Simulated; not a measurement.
All-electron atom: Th in [Rn] 6d2 7s2. All-electron calculation, Dirac Kohn-Sham, LDA (Slater exchange, Perdew-Wang correlation), spin-unpolarised, spherical densities, finite nucleus; open shells fill j = l - 1/2 first; Fermi nuclear charge, rms radius 5.7848 fm. Program: a radial shooting solver on a logarithmic mesh with Libxc functionals.

X-ray form factor f0, the Fourier transform of the density (f0(0) = 90):

| sin(theta)/lambda (1/angstrom) | f0 (electrons) |
|---|---|
| 0.05 | 88.147 |
| 0.1 | 83.953 |
| 0.15 | 79.332 |
| 0.2 | 74.940 |
| 0.25 | 70.820 |
| 0.3 | 66.976 |
| 0.4 | 60.145 |
| 0.5 | 54.296 |
| 0.6 | 49.188 |
| 0.8 | 40.789 |
| 1 | 34.402 |
| 1.25 | 28.265 |
| 1.5 | 23.458 |
| 2 | 17.173 |

The run behind this needed 0.24 s of wall time on one thread of Arm Neoverse N1. The host was shared, so the time is rough.
